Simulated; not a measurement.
Ac III, 87 electrons, occupied as [Rn] 7s1. Method: Dirac Kohn-Sham, PBE, spin-unpolarised, spherical densities, point nucleus; computed with a radial shooting solver on a logarithmic mesh with Libxc functionals.

X-ray form factor f0, the Fourier transform of the density (f0(0) = 87):

sin(theta)/lambda (1/angstrom),f0 (electrons)
0.05,85.801
0.1,82.710
0.15,78.695
0.2,74.443
0.25,70.289
0.3,66.386
0.4,59.500
0.5,53.653
0.6,48.563
0.8,40.228
1,33.904
1.25,27.793
1.5,23.018
2,16.901

The run behind this needed 0.19 s of wall time on one thread (processor not recorded).
